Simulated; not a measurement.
Results of a calculation; reference values are marked as such.
Problem. All-electron atom: Rn XLI in [Kr] 4d10. Code: a radial shooting solver on a logarithmic mesh with Libxc functionals. Model: non-relativistic Kohn-Sham, PBE, spin-unpolarised, spherical densities, point nucleus; relativity is left out, which matters for an element this heavy. Some entries of the table are withheld. Estimate them.

| orbital | occ. | eigenvalue (hartree) | <r> (bohr) | r(max) (bohr) |
|---|---|---|---|---|
| 1s | 2 | -3268.958 | 0.01759 | 0.01168 |
| 2s | 2 | -609.3468 | (1) | (2) |
| 2p | 6 | -590.0663 | 0.06233 | 0.04906 |
| 3s | 2 | -194.9865 | 0.1833 | 0.1713 |
| 3p | 6 | -185.9168 | 0.1741 | 0.1608 |
| 3d | 10 | -169.0740 | 0.1514 | 0.1259 |
| 4s | 2 | -85.53363 | 0.3697 | 0.3617 |
| 4p | 6 | -81.42593 | (3) | (4) |
| 4d | 10 | -73.99489 | 0.3556 | 0.3410 |

Solution. 
(1) 2s <r> (bohr): 0.07385
(2) 2s r(max) (bohr): 0.06333
(3) 4p <r> (bohr): 0.3664
(4) 4p r(max) (bohr): 0.3571

Cost: the run behind this took 0.08 s on one thread (processor not recorded).
